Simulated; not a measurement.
## Molecular dynamics of C3H7BOS

Input file:

```yaml
crystal:
  periodic: [false, false, false]
  atoms:
    - { symbol: C, position_ang: [-0.538879, -2.557766, -0.32054] }
    - { symbol: C, position_ang: [-0.074559, -1.395063, 0.043012] }
    - { symbol: O, position_ang: [-0.686972, -0.263491, -0.258654] }
    - { symbol: B, position_ang: [-0.290626, 1.009497, -0.101998] }
    - { symbol: C, position_ang: [1.136936, 1.413232, 0.460064] }
    - { symbol: S, position_ang: [-1.246475, 2.638076, -0.521353] }
    - { symbol: H, position_ang: [-1.42637, -2.720983, -0.914041] }
    - { symbol: H, position_ang: [-0.031388, -3.49865, -0.067244] }
    - { symbol: H, position_ang: [0.857314, -1.298525, 0.65181] }
    - { symbol: H, position_ang: [1.996012, 0.909672, -0.092051] }
    - { symbol: H, position_ang: [1.325894, 2.504832, 0.522372] }
    - { symbol: H, position_ang: [1.272026, 1.050286, 1.536207] }
    - { symbol: H, position_ang: [-2.469952, 2.322402, -1.001302] }
basis:
  gaussian: { orbitals: def2-SVP }
hamiltonian:
  xc: b3lyp
md:
  timestep: 0.25
  n_steps: 150
  ensemble: nve
  temperature: 700.0
  initial_velocities: maxwell_boltzmann
  seed: 101945
scf:
  lower_state_search: "off"
```

Launched with:

```bash
$ dft run input.yaml --threads 2 --pin off --max-ram 3072MiB --backend cpu --events-out ev --progress --plain --runs-dir out
```

It goes on from the last frame of an earlier run, with new velocities.

Output, in part (one step line in 2, the closing report, with atoms numbered from 0):

```
md step     0: t =     0.00 fs  T =   700.0 K  F+E_penalty+E_count = -16777.98494564 eV  E_kin = 0.995302 eV  conserved = -16776.98964365 eV  (16 SCF iters)
md step     2: t =     0.50 fs  T =   728.1 K  F+E_penalty+E_count = -16778.02494503 eV  E_kin = 1.035271 eV  conserved = -16776.98967404 eV  (22 SCF iters)
md step     4: t =     1.00 fs  T =   736.7 K  F+E_penalty+E_count = -16778.03705748 eV  E_kin = 1.047474 eV  conserved = -16776.98958319 eV  (22 SCF iters)
md step     6: t =     1.50 fs  T =   729.4 K  F+E_penalty+E_count = -16778.02656051 eV  E_kin = 1.037130 eV  conserved = -16776.98943095 eV  (22 SCF iters)
md step     8: t =     2.00 fs  T =   712.5 K  F+E_penalty+E_count = -16778.00241078 eV  E_kin = 1.013104 eV  conserved = -16776.98930669 eV  (22 SCF iters)
md step    10: t =     2.50 fs  T =   691.2 K  F+E_penalty+E_count = -16777.97208890 eV  E_kin = 0.982829 eV  conserved = -16776.98926036 eV  (22 SCF iters)
md step    12: t =     3.00 fs  T =   667.7 K  F+E_penalty+E_count = -16777.93864288 eV  E_kin = 0.949372 eV  conserved = -16776.98927065 eV  (22 SCF iters)
md step    14: t =     3.50 fs  T =   641.7 K  F+E_penalty+E_count = -16777.90170354 eV  E_kin = 0.912420 eV  conserved = -16776.98928384 eV  (22 SCF iters)
md step    16: t =     4.00 fs  T =   612.7 K  F+E_penalty+E_count = -16777.86047400 eV  E_kin = 0.871206 eV  conserved = -16776.98926798 eV  (22 SCF iters)
md step    18: t =     4.50 fs  T =   581.2 K  F+E_penalty+E_count = -16777.81562597 eV  E_kin = 0.826397 eV  conserved = -16776.98922857 eV  (22 SCF iters)
md step    20: t =     5.00 fs  T =   548.6 K  F+E_penalty+E_count = -16777.76917542 eV  E_kin = 0.779991 eV  conserved = -16776.98918434 eV  (22 SCF iters)
md step    22: t =     5.50 fs  T =   516.5 K  F+E_penalty+E_count = -16777.72352436 eV  E_kin = 0.734380 eV  conserved = -16776.98914468 eV  (21 SCF iters)
md step    24: t =     6.00 fs  T =   486.6 K  F+E_penalty+E_count = -16777.68094094 eV  E_kin = 0.691835 eV  conserved = -16776.98910621 eV  (22 SCF iters)
md step    26: t =     6.50 fs  T =   460.4 K  F+E_penalty+E_count = -16777.64371225 eV  E_kin = 0.654650 eV  conserved = -16776.98906256 eV  (15 SCF iters)
md step    28: t =     7.00 fs  T =   439.9 K  F+E_penalty+E_count = -16777.61446958 eV  E_kin = 0.625456 eV  conserved = -16776.98901380 eV  (15 SCF iters)
md step    30: t =     7.50 fs  T =   427.0 K  F+E_penalty+E_count = -16777.59615908 eV  E_kin = 0.607191 eV  conserved = -16776.98896857 eV  (15 SCF iters)
md step    32: t =     8.00 fs  T =   423.8 K  F+E_penalty+E_count = -16777.59147021 eV  E_kin = 0.602527 eV  conserved = -16776.98894325 eV  (14 SCF iters)
md step    34: t =     8.50 fs  T =   431.1 K  F+E_penalty+E_count = -16777.60186376 eV  E_kin = 0.612909 eV  conserved = -16776.98895462 eV  (16 SCF iters)
md step    36: t =     9.00 fs  T =   448.4 K  F+E_penalty+E_count = -16777.62657030 eV  E_kin = 0.637558 eV  conserved = -16776.98901244 eV  (16 SCF iters)
md step    38: t =     9.50 fs  T =   473.3 K  F+E_penalty+E_count = -16777.66203698 eV  E_kin = 0.672926 eV  conserved = -16776.98911102 eV  (16 SCF iters)
md step    40: t =    10.00 fs  T =   501.5 K  F+E_penalty+E_count = -16777.70231003 eV  E_kin = 0.713084 eV  conserved = -16776.98922615 eV  (16 SCF iters)
md step    42: t =    10.50 fs  T =   528.4 K  F+E_penalty+E_count = -16777.74060720 eV  E_kin = 0.751291 eV  conserved = -16776.98931595 eV  (15 SCF iters)
md step    44: t =    11.00 fs  T =   550.3 K  F+E_penalty+E_count = -16777.77174507 eV  E_kin = 0.782400 eV  conserved = -16776.98934469 eV  (23 SCF iters)
md step    46: t =    11.50 fs  T =   566.1 K  F+E_penalty+E_count = -16777.79417739 eV  E_kin = 0.804867 eV  conserved = -16776.98931033 eV  (23 SCF iters)
md step    48: t =    12.00 fs  T =   577.2 K  F+E_penalty+E_count = -16777.80999351 eV  E_kin = 0.820736 eV  conserved = -16776.98925795 eV  (23 SCF iters)
md step    50: t =    12.50 fs  T =   585.9 K  F+E_penalty+E_count = -16777.82227728 eV  E_kin = 0.833028 eV  conserved = -16776.98924920 eV  (23 SCF iters)
md step    52: t =    13.00 fs  T =   592.4 K  F+E_penalty+E_count = -16777.83160659 eV  E_kin = 0.842299 eV  conserved = -16776.98930758 eV  (23 SCF iters)
md step    54: t =    13.50 fs  T =   594.6 K  F+E_penalty+E_count = -16777.83478457 eV  E_kin = 0.845391 eV  conserved = -16776.98939341 eV  (23 SCF iters)
md step    56: t =    14.00 fs  T =   589.1 K  F+E_penalty+E_count = -16777.82705865 eV  E_kin = 0.837617 eV  conserved = -16776.98944123 eV  (23 SCF iters)
md step    58: t =    14.50 fs  T =   574.2 K  F+E_penalty+E_count = -16777.80578838 eV  E_kin = 0.816372 eV  conserved = -16776.98941604 eV  (23 SCF iters)
md step    60: t =    15.00 fs  T =   550.8 K  F+E_penalty+E_count = -16777.77253530 eV  E_kin = 0.783206 eV  conserved = -16776.98932930 eV  (23 SCF iters)
md step    62: t =    15.50 fs  T =   522.8 K  F+E_penalty+E_count = -16777.73250814 eV  E_kin = 0.743291 eV  conserved = -16776.98921762 eV  (23 SCF iters)
md step    64: t =    16.00 fs  T =   494.7 K  F+E_penalty+E_count = -16777.69247812 eV  E_kin = 0.703363 eV  conserved = -16776.98911485 eV  (23 SCF iters)
md step    66: t =    16.50 fs  T =   471.0 K  F+E_penalty+E_count = -16777.65876438 eV  E_kin = 0.669725 eV  conserved = -16776.98903913 eV  (23 SCF iters)
md step    68: t =    17.00 fs  T =   455.1 K  F+E_penalty+E_count = -16777.63609379 eV  E_kin = 0.647099 eV  conserved = -16776.98899435 eV  (23 SCF iters)
md step    70: t =    17.50 fs  T =   448.9 K  F+E_penalty+E_count = -16777.62727587 eV  E_kin = 0.638297 eV  conserved = -16776.98897879 eV  (23 SCF iters)
md step    72: t =    18.00 fs  T =   453.1 K  F+E_penalty+E_count = -16777.63325661 eV  E_kin = 0.644265 eV  conserved = -16776.98899137 eV  (23 SCF iters)
md step    74: t =    18.50 fs  T =   467.1 K  F+E_penalty+E_count = -16777.65317274 eV  E_kin = 0.664139 eV  conserved = -16776.98903356 eV  (23 SCF iters)
md step    76: t =    19.00 fs  T =   488.9 K  F+E_penalty+E_count = -16777.68428684 eV  E_kin = 0.695180 eV  conserved = -16776.98910679 eV  (22 SCF iters)
md step    78: t =    19.50 fs  T =   515.4 K  F+E_penalty+E_count = -16777.72197365 eV  E_kin = 0.732768 eV  conserved = -16776.98920595 eV  (22 SCF iters)
md step    80: t =    20.00 fs  T =   542.1 K  F+E_penalty+E_count = -16777.76012451 eV  E_kin = 0.770811 eV  conserved = -16776.98931382 eV  (22 SCF iters)
md step    82: t =    20.50 fs  T =   564.7 K  F+E_penalty+E_count = -16777.79233450 eV  E_kin = 0.802938 eV  conserved = -16776.98939697 eV  (22 SCF iters)
md step    84: t =    21.00 fs  T =   579.9 K  F+E_penalty+E_count = -16777.81396759 eV  E_kin = 0.824553 eV  conserved = -16776.98941450 eV  (22 SCF iters)
md step    86: t =    21.50 fs  T =   587.4 K  F+E_penalty+E_count = -16777.82454007 eV  E_kin = 0.835198 eV  conserved = -16776.98934213 eV  (22 SCF iters)
md step    88: t =    22.00 fs  T =   590.6 K  F+E_penalty+E_count = -16777.82898411 eV  E_kin = 0.839781 eV  conserved = -16776.98920266 eV  (22 SCF iters)
md step    90: t =    22.50 fs  T =   595.7 K  F+E_penalty+E_count = -16777.83601294 eV  E_kin = 0.846936 eV  conserved = -16776.98907733 eV  (22 SCF iters)
md step    92: t =    23.00 fs  T =   607.7 K  F+E_penalty+E_count = -16777.85319211 eV  E_kin = 0.864129 eV  conserved = -16776.98906283 eV  (23 SCF iters)
md step    94: t =    23.50 fs  T =   627.5 K  F+E_penalty+E_count = -16777.88135368 eV  E_kin = 0.892162 eV  conserved = -16776.98919176 eV  (23 SCF iters)
md step    96: t =    24.00 fs  T =   649.4 K  F+E_penalty+E_count = -16777.91276221 eV  E_kin = 0.923364 eV  conserved = -16776.98939796 eV  (23 SCF iters)
md step    98: t =    24.50 fs  T =   664.9 K  F+E_penalty+E_count = -16777.93494200 eV  E_kin = 0.945373 eV  conserved = -16776.98956866 eV  (23 SCF iters)
md step   100: t =    25.00 fs  T =   666.5 K  F+E_penalty+E_count = -16777.93728948 eV  E_kin = 0.947662 eV  conserved = -16776.98962708 eV  (23 SCF iters)
md step   102: t =    25.50 fs  T =   651.4 K  F+E_penalty+E_count = -16777.91577092 eV  E_kin = 0.926204 eV  conserved = -16776.98956720 eV  (23 SCF iters)
md step   104: t =    26.00 fs  T =   621.8 K  F+E_penalty+E_count = -16777.87350592 eV  E_kin = 0.884072 eV  conserved = -16776.98943417 eV  (23 SCF iters)
md step   106: t =    26.50 fs  T =   583.1 K  F+E_penalty+E_count = -16777.81831960 eV  E_kin = 0.829039 eV  conserved = -16776.98928085 eV  (23 SCF iters)
md step   108: t =    27.00 fs  T =   541.8 K  F+E_penalty+E_count = -16777.75952602 eV  E_kin = 0.770379 eV  conserved = -16776.98914701 eV  (23 SCF iters)
md step   110: t =    27.50 fs  T =   503.8 K  F+E_penalty+E_count = -16777.70542803 eV  E_kin = 0.716375 eV  conserved = -16776.98905310 eV  (23 SCF iters)
md step   112: t =    28.00 fs  T =   473.3 K  F+E_penalty+E_count = -16777.66192522 eV  E_kin = 0.672919 eV  conserved = -16776.98900573 eV  (15 SCF iters)
md step   114: t =    28.50 fs  T =   452.2 K  F+E_penalty+E_count = -16777.63200766 eV  E_kin = 0.643004 eV  conserved = -16776.98900344 eV  (15 SCF iters)
md step   116: t =    29.00 fs  T =   440.8 K  F+E_penalty+E_count = -16777.61578849 eV  E_kin = 0.626747 eV  conserved = -16776.98904182 eV  (15 SCF iters)
md step   118: t =    29.50 fs  T =   437.2 K  F+E_penalty+E_count = -16777.61078897 eV  E_kin = 0.621673 eV  conserved = -16776.98911582 eV  (15 SCF iters)
md step   120: t =    30.00 fs  T =   438.3 K  F+E_penalty+E_count = -16777.61234715 eV  E_kin = 0.623131 eV  conserved = -16776.98921659 eV  (22 SCF iters)
md step   122: t =    30.50 fs  T =   439.5 K  F+E_penalty+E_count = -16777.61427213 eV  E_kin = 0.624946 eV  conserved = -16776.98932633 eV  (22 SCF iters)
md step   124: t =    31.00 fs  T =   436.5 K  F+E_penalty+E_count = -16777.61007916 eV  E_kin = 0.620667 eV  conserved = -16776.98941240 eV  (22 SCF iters)
md step   126: t =    31.50 fs  T =   426.0 K  F+E_penalty+E_count = -16777.59510024 eV  E_kin = 0.605671 eV  conserved = -16776.98942874 eV  (22 SCF iters)
md step   128: t =    32.00 fs  T =   407.8 K  F+E_penalty+E_count = -16777.56921079 eV  E_kin = 0.579873 eV  conserved = -16776.98933801 eV  (22 SCF iters)
md step   130: t =    32.50 fs  T =   386.6 K  F+E_penalty+E_count = -16777.53883382 eV  E_kin = 0.549685 eV  conserved = -16776.98914916 eV  (22 SCF iters)
md step   132: t =    33.00 fs  T =   370.7 K  F+E_penalty+E_count = -16777.51604747 eV  E_kin = 0.527104 eV  conserved = -16776.98894332 eV  (15 SCF iters)
md step   134: t =    33.50 fs  T =   369.0 K  F+E_penalty+E_count = -16777.51354901 eV  E_kin = 0.524708 eV  conserved = -16776.98884087 eV  (14 SCF iters)
md step   136: t =    34.00 fs  T =   385.9 K  F+E_penalty+E_count = -16777.53757300 eV  E_kin = 0.548660 eV  conserved = -16776.98891295 eV  (14 SCF iters)
md step   138: t =    34.50 fs  T =   418.3 K  F+E_penalty+E_count = -16777.58385030 eV  E_kin = 0.594733 eV  conserved = -16776.98911698 eV  (22 SCF iters)
md step   140: t =    35.00 fs  T =   457.7 K  F+E_penalty+E_count = -16777.64008193 eV  E_kin = 0.650748 eV  conserved = -16776.98933369 eV  (22 SCF iters)
md step   142: t =    35.50 fs  T =   494.7 K  F+E_penalty+E_count = -16777.69289315 eV  E_kin = 0.703431 eV  conserved = -16776.98946189 eV  (22 SCF iters)
md step   144: t =    36.00 fs  T =   523.6 K  F+E_penalty+E_count = -16777.73393820 eV  E_kin = 0.744463 eV  conserved = -16776.98947505 eV  (22 SCF iters)
md step   146: t =    36.50 fs  T =   543.2 K  F+E_penalty+E_count = -16777.76178105 eV  E_kin = 0.772373 eV  conserved = -16776.98940768 eV  (22 SCF iters)
md step   148: t =    37.00 fs  T =   556.1 K  F+E_penalty+E_count = -16777.78005787 eV  E_kin = 0.790745 eV  conserved = -16776.98931316 eV  (22 SCF iters)
md step   150: t =    37.50 fs  T =   566.2 K  F+E_penalty+E_count = -16777.79430827 eV  E_kin = 0.805075 eV  conserved = -16776.98923301 eV  (22 SCF iters)
Total energy: -16777.79457246 eV, -616.5725781401 hartree
Atom 0 at    -0.429382    -2.419894    -0.443207 Å, force    -0.961413    -5.372946    -2.090454 eV/Å
Atom 1 at    -0.213517    -1.269504     0.064209 Å, force     0.141292     1.977831     1.944838 eV/Å
Atom 2 at    -0.905966    -0.144789    -0.159219 Å, force     0.937093     1.421306    -0.263990 eV/Å
Atom 3 at    -0.186326     1.040586    -0.014686 Å, force    -2.032812     0.352975    -0.856268 eV/Å
Atom 4 at     1.271602     1.375823     0.464891 Å, force    -1.604152     0.829395    -0.664297 eV/Å
Atom 5 at    -1.223152     2.484239    -0.553670 Å, force     0.664810     0.260008     0.276377 eV/Å
Atom 6 at    -1.182018    -2.766628    -1.230296 Å, force     0.909071     0.935028     0.990871 eV/Å
Atom 7 at     0.169666    -3.252041     0.009924 Å, force    -0.402144     0.545168    -0.575507 eV/Å
Atom 8 at     0.480634    -1.197434     0.883110 Å, force     0.748372     0.137051     0.436927 eV/Å
Atom 9 at     2.011614     1.126339    -0.266785 Å, force     0.851084    -0.697927    -0.618753 eV/Å
Atom 10 at     1.228129     2.471321     0.424657 Å, force     0.458944     0.244807     0.553727 eV/Å
Atom 11 at     1.510521     1.016781     1.445330 Å, force     0.426572    -0.307900     0.885556 eV/Å
Atom 12 at    -2.333069     1.852911    -0.965337 Å, force    -0.136718    -0.324796    -0.019027 eV/Å
Dipole moment:     0.206479    -0.230648     0.102714 e Å
```

All steps were run. The conserved energy stayed within 0.062 meV per atom of its start (net change 0.032 meV per atom), so the integration is sound. A run of 0.037 ps of so small a system gives no equilibrium averages.

The same pairs are bonded in the first frame and the last. Pairs count as bonded within 1.25 times the sum of covalent radii (0.12 Å more for H–H).

Last frame:

```xyz
13
Properties=species:S:1:pos:R:3
C -0.429 -2.420 -0.443
C -0.213 -1.270 0.064
O -0.906 -0.145 -0.159
B -0.186 1.041 -0.015
C 1.272 1.376 0.465
S -1.223 2.484 -0.554
H -1.182 -2.767 -1.230
H 0.170 -3.252 0.010
H 0.481 -1.197 0.883
H 2.012 1.126 -0.267
H 1.228 2.471 0.425
H 1.510 1.017 1.445
H -2.333 1.853 -0.965
```

Run time: 11 min on 2 threads of Arm Neoverse N1 (shared host), peak memory 0.26 GiB.
